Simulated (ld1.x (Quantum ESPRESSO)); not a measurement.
Pseudopotential generation for fermium: TM, PBEsol, scalar-relativistic.

ld1.x (Quantum ESPRESSO) 7.5 input, shortened:

```
&input
   title='Fm', zed=100., rel=1, dft='PBESOL', iswitch=3,
   config='[Rn] 5f12 6d0 7s2 7p0'
 /
 &inputp
   pseudotype=2, tm=.true., lloc=2,
   nlcc=.false.
 /
4
6S  1  0   2.00   0.00  1.15  1.15  0.0
6P  2  1   6.00   0.00  1.70  1.70  0.0
5F  4  3  12.00   0.00  1.10  1.10  0.0
6D  3  2   0.00   0.00  3.60  3.60  0.0
 &test
   configts(1)='5f12 6s2 6p6 6d0 7s2 7p0'
 /
```

Occupied shells without a wave of their own: 7s. They enter only through the test configuration that unscreens the potential.

All-electron outer shells of the reference configuration (PBEsol, scalar-relativistic, ld1.x):

```csv
shell,level (eV),outermost node (bohr),outermost maximum (bohr)
5p,-282.01,0.36,0.61
5d,-136.43,0.37,0.68
6s,-60.16,0.66,1.14
6p,-24.96,0.76,1.39
5f,-4.99,0.37,0.82
7s,-4.08,1.50,3.18
7p,-0.79,2.00,4.99
6d,-0.51,0.91,2.42
```

(1) Does this generation succeed?

## Answers

(1) No. ld1.x (Quantum ESPRESSO) 7.5 stopped with "run_pseudo: Errors in PS-KS equation": the pseudo-atom solver did not find the valence states with the expected number of nodes, which is the usual sign of a ghost state. Before that it printed "Warning: n=4, l=3 expected 0 nodes, found 1".

Cost: the calculation behind this lasted 1.1 s of wall time on one thread (processor not recorded).
